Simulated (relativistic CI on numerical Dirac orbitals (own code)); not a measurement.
**Energy levels of Fl9+**

These numbers are calculated, not measured: Dirac-Coulomb-Breit CI, KLI orbitals optimised for each configuration, model QED, unscaled Slater integrals (own radial code, finite nucleus).

Configurations in the expansion (outside the closed core [Xe] 4f14 5d10 6s2): 5f¹⁴6p⁶6d⁵, 5f¹⁴6p⁶6d⁴7s, 5f¹⁴6p⁶6d⁴6f, 5f¹⁴6p⁶6d⁴7p, 5f¹⁴6p⁶6d³7s7p, 5f¹⁴6p⁵6d⁶, 5f¹⁴6p⁶6d³6f7s, 5f¹⁴6p⁶6d⁴6g, 5f¹⁴6p⁶6d⁴7d, 5f¹⁴6p⁶6d⁴8s, 5f¹⁴6p⁶6d⁴5g, 5f¹⁴6p⁶6d⁴8p, 5f¹⁴6p⁶6d³5g7p, 5f¹⁴6p⁶6d⁴7f, 5f¹⁴6p⁵6d⁵7s, 5f¹³6p⁶6d⁶, 5f¹⁴6p⁶6d⁴9p, 5f¹⁴6p⁶6d³7s², 5f¹⁴6p⁶6d²6f7s², 5f¹⁴6p⁶6d²7s²7p, 5f¹⁴6p⁶6d²6g7s², 5f¹⁴6p⁶6d²7s²7d, 5f¹⁴6p⁶6d³7p², 5f¹⁴6p⁶6d²7s7p², 5f¹⁴6p⁶6d²6f7p², 5f¹⁴6p⁶6d²7p³, 5f¹⁴6p⁶6d²6g7p², 5f¹⁴6p⁶6d²7p²7d. Double excitations out of closed p, d and f shells are left out; levels of such configurations are missing from the list, as are those of other unlisted configurations, and high levels can miss mixing partners.

The lowest level is 5f¹⁴6p⁶6d⁵ ⁴P5/2, with 30 % of that term; Hund's rules for 5f¹⁴6p⁶6d⁵ give ⁶S with J = 5/2, of which the calculation keeps J, while another term leads.

```tsv
No.	Configuration	Term	J	E (eV)	%	Next component (%)
1	5f¹⁴6p⁶6d⁵	⁴P	5/2	0.0000	30	22 ⁶S
2	5f¹⁴6p⁶6d⁵	⁶S	5/2	3.6332	38	24 ²F
3	5f¹⁴6p⁶6d⁵	⁴G	7/2	5.3703	37	22 ⁴D
4	5f¹⁴6p⁶6d⁵	⁴D	3/2	5.4735	42	32 ⁴P
5	5f¹⁴6p⁶6d⁵	⁴G	11/2	5.8242	41	38 ²H
6	5f¹⁴6p⁶6d⁵	⁴G	9/2	6.2737	38	24 ²G
7	5f¹⁴6p⁶6d⁵	⁴D	5/2	6.4238	36	23 ²D
8	5f¹⁴6p⁶6d⁵	⁴P	1/2	6.5521	47	22 ²S
9	5f¹⁴6p⁶6d⁵	²F	7/2	7.3426	37	29 ²G
10	5f¹⁴6p⁶6d⁵	²D	3/2	8.8697	55	22 ⁴F
11	5f¹⁴6p⁶6d⁵	²D	5/2	8.9594	32	24 ⁶S
12	5f¹⁴6p⁶6d⁵	⁴D	7/2	9.9694	51	36 ⁴G
13	5f¹⁴6p⁶6d⁵	²I	11/2	10.3402	53	44 ⁴G
14	5f¹⁴6p⁶6d⁵	⁴G	9/2	10.4787	53	38 ²G
15	5f¹⁴6p⁶6d⁵	⁴D	1/2	10.5239	73	13 ²S
16	5f¹⁴6p⁶6d⁵	⁴P	3/2	11.0026	50	35 ⁴F
17	5f¹⁴6p⁶6d⁵	²F	5/2	11.1415	43	25 ⁴D
18	5f¹⁴6p⁶6d⁵	²I	13/2	11.2159	100	
19	5f¹⁴6p⁶6d⁵	²G	7/2	12.2049	55	38 ²F
20	5f¹⁴6p⁶6d⁵	²H	9/2	12.2387	51	47 ⁴F
21	5f¹⁴6p⁶6d⁵	⁴F	5/2	12.4512	63	22 ²D
22	5f¹⁴6p⁶6d⁵	²D	3/2	12.9122	87	4 ⁴P
23	5f¹⁴6p⁶6d⁵	⁴P	1/2	13.1296	25	21 5f¹⁴6p⁶6d⁴7s ⁴P
24	5f¹⁴6p⁶6d⁵	²S	1/2	13.3476	27	22 5f¹⁴6p⁶6d⁴7s ⁴P
25	5f¹⁴6p⁶6d⁵	²G	7/2	13.3770	42	35 ²F
26	5f¹⁴6p⁶6d⁵	²G	9/2	14.5811	71	14 ²H
27	5f¹⁴6p⁶6d⁵	⁴P	5/2	15.2355	34	21 ²F
28	5f¹⁴6p⁶6d⁵	²P	3/2	16.2272	50	36 ²D
29	5f¹⁴6p⁶6d⁵	²F	7/2	16.4776	30	29 ⁴F
30	6d⁴(5D)7s	⁶D	3/2	16.5341	57	24 ⁴P
31	5f¹⁴6p⁶6d⁵	²D	5/2	16.6200	60	23 ²F
32	5f¹⁴6p⁶6d⁵	²P	3/2	16.8912	22	18 ⁴D
33	5f¹⁴6p⁶6d⁵	²H	11/2	17.0070	58	27 ²I
34	5f¹⁴6p⁶6d⁵	²G	9/2	17.7827	59	16 ²H
35	6d⁴(5D)7s	⁶D	5/2	18.2730	56	10 ⁴D
36	5f¹⁴6p⁶6d⁵	²D	5/2	18.3909	58	18 ²F
37	5f¹⁴6p⁶6d⁵	²G	7/2	18.5422	53	25 ²F
38	6d⁴(3P)7s	²P	1/2	18.8506	36	30 ⁴D
39	6d⁴(5D)7s	⁶D	7/2	18.9585	35	22 ⁴F
40	6d⁴(3F)7s	⁴F	9/2	19.0410	34	23 ⁶D
41	5f¹⁴6p⁶6d⁵	²P	1/2	19.8131	62	23 ²S
42	6d⁴(3H)7s	⁴H	7/2	20.2594	33	22 ²G
43	6d⁴(5D)7s	⁴D	3/2	20.5863	35	26 ⁴F
44	6d⁴(3G)7s	⁴G	5/2	21.0286	35	22 ²F
45	5f¹⁴6p⁶6d⁵	²D	3/2	21.8057	70	16 ²P
46	6d⁴(5D)7s	⁶D	9/2	22.7453	37	37 ⁴H
47	5f¹⁴6p⁶6d⁵	²D	5/2	22.9305	23	13 5f¹⁴6p⁶6d⁴7s ⁶D
48	6d⁴(3P)7s	⁴P	1/2	23.0158	31	31 ⁶D
49	6d⁴(5D)7s	⁶D	7/2	23.2514	32	25 ⁴G
50	5f¹⁴6p⁶6d⁵	²D	5/2	23.3016	27	15 5f¹⁴6p⁶6d⁴7s ²D
51	6d⁴(3H)7s	⁴H	11/2	23.9029	65	28 ⁴G
52	6d⁴(3F)7s	⁴F	3/2	23.9561	28	19 ⁴P
53	6d⁴(3H)7s	⁴H	7/2	24.4767	32	28 ⁴D
54	6d⁴(3H)7s	⁴H	13/2	24.5728	60	40 ²I
55	6d⁴(5D)7s	⁴D	3/2	24.9007	65	26 ⁴P
56	6d⁴(5D)7s	⁴D	5/2	24.9131	48	33 ⁴G
57	6d⁴(3F)7s	⁴F	5/2	25.2016	43	28 ⁴D
58	6d⁴(3H)7s	²H	9/2	25.2824	34	23 ²G
59	6d⁴(3D)7s	⁴D	1/2	25.6966	68	20 ²P
60	6d⁴(3G)7s	²G	9/2	25.7512	39	32 ⁴G
61	6d⁴(3D)7s	⁴D	7/2	25.7567	33	32 ²F
62	6d⁴(1I)7s	²I	11/2	25.9209	53	36 ²H
63	6d⁴(3G)7s	²G	7/2	26.4107	58	18 ⁴G
64	6d⁴(3P)7p	⁴D°	1/2	26.6167	35	22 ²P°
65	6d⁴(3P)7s	²P	3/2	26.6495	23	22 ⁴F
66	6d⁴(3F)7s	²F	5/2	26.8566	37	22 ²D
67	6d⁴(3F)7s	⁴F	9/2	27.3262	61	14 ²H
68	6d⁴(3F)7s	⁴F	3/2	27.4681	51	30 ²D
69	6d⁴(3P)7s	⁴P	5/2	27.5137	37	20 ⁴F
70	6d⁴(3F)7s	⁴F	7/2	28.6896	29	26 ⁴D
```

Energies count from the lowest computed level; ° marks odd parity. Percentages are summed over parent terms; the parents shown are those of the largest component, closed shells are left out there.

The mean weight of the leading LS term, summed over parents, in these 70 levels is 46 %, and that of the leading jj configuration (from the same eigenvectors) 83 %, so jj coupling describes them better and the LS labels are nominal.

At this charge energies of transitions that change n are usually good to better than 1 %, and those within a shell (Δn = 0) to a few per cent. Terms inside the open d or f shell come out 10 to 20 % too wide with unscaled integrals. Levels and lines within the n = 5 or 6 shells can be off by up to 10 % or somewhat more, and those that change n by about 2 %, since core polarisation is missing.

LS names give the leading component of a level, which can be under half, so a name can repeat, a term be missing and a line seem to break the LS rules.

Run time: the run behind this needed 11 s (wall time) on one thread of Arm Neoverse V2. The host was shared, so the time is rough.
